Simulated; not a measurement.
Calculated with an electronic-structure code (gas phase, PBE0-D4/def2-TZVP geometries, no zero-point term in ΔE). CCSD(T)/CBS adds triple-zeta CCSD(T) − MP2 to the extrapolated MP2 energy (def2 sets, frozen cores). Functionals use def2-TZVPP. B3LYP here is the variant with VWN-RPA as its local correlation; programs differ in this. def2 core potentials past Kr. For Ga, I outer-core shells are correlated without core-valence functions, which leaves a few kJ/mol of doubt a bond. Scalar relativity is left out up to krypton.

Reaction (redistribution): `C=C1N[SiH2]1` + `[Cl][Ga]([Cl])[I]` → `C=C1N[SiH]1I` + `[Cl][GaH][Cl]`

`C=C1N[SiH2]1`:

Z-matrix (Å, degrees):
```
Si
C 1 1.810
N 1 1.717 2 46.7
H 1 1.481 2 119.9 3 -104.9
H 1 1.479 2 125.1 3 96.0
C 2 1.326 1 159.4 3 168.0
H 3 1.008 1 145.8 2 -126.2
H 6 1.081 2 120.3 1 15.5
H 6 1.086 2 121.7 1 -165.1
```

`[Cl][Ga]([Cl])[I]`:

```xyz
4

Cl   -1.961    0.888   -0.096
Ga   -0.055   -0.033    0.019
Cl    0.051   -2.016    0.760
I     1.966    1.160   -0.684
```

`C=C1N[SiH]1I`:

```xyz
9

C    -0.910    1.112   -0.998
C    -0.196    0.388   -0.150
N     1.166    0.121    0.079
Si    0.215   -0.846    1.102
I    -0.091   -3.207    0.670
H    -0.441    1.713   -1.771
H    -1.989    1.120   -0.933
H     1.937    0.241   -0.558
H     0.310   -0.641    2.559
```

`[Cl][GaH][Cl]`:

Z-matrix (Å, degrees):
```
Ga
Cl 1 2.128
Cl 1 2.128 2 115.1
H 1 1.545 2 122.4 3 180.0
```

**Question.** Is it downhill or uphill in electronic energy at CCSD(T)/CBS, and by how much? (Estimate.)

**Answer.** The calculation gave: Uphill: ΔE = +0.29 eV.

**Question.** What do these levels give: B3LYP-D4, ωB97X-V, B2PLYP, PBE, r2SCAN, PBE0, MP2/def2-TZVPP, SCS-MP2/def2-TZVPP, CCSD/def2-TZVPP, CCSD(T)/def2-TZVPP, HF/def2-QZVPP, MP2/CBS(def2)? (Estimate.)

**Answer.** The calculation gave: B3LYP-D4 0.32, ωB97X-V 0.30, B2PLYP 0.33, PBE 0.25, r2SCAN 0.27, PBE0 0.28, MP2/def2-TZVPP 0.33, SCS-MP2/def2-TZVPP 0.34, CCSD/def2-TZVPP 0.35, CCSD(T)/def2-TZVPP 0.34, HF/def2-QZVPP 0.41, MP2/CBS(def2) 0.27 eV.

Largest T1 diagnostic among the species: 0.014.

In def2-TZVPP, CCSD(T) changes the Hartree–Fock value by −0.08 eV (the triples alone add −0.01 eV) and MP2 changes it by −0.10 eV.

Wall-clock times of runs on species here (4 to 9 atoms): PBE0-D4/def2-TZVPP single point (4 runs), 1.4 to 3.7 s each; B3LYP-D4/def2-TZVPP single point (4 runs), 1.9 to 4.9 s each; wB97X-V/def2-TZVPP single point (4 runs), 2.9 to 9.5 s each; PBE0-D4/def2-TZVP relaxation (4 runs), 9 to 42 s each; CCSD(T)/def2-TZVPP single point (4 runs), 9.5 s to 2 min each; PBE0-D4/def2-TZVP vibrational analysis (3 runs), 21 s to 2 min each. They ran on 2 to 4 threads of various Arm Neoverse and Intel Xeon processors (where recorded). Some hosts were shared with other jobs. The program was a development build.
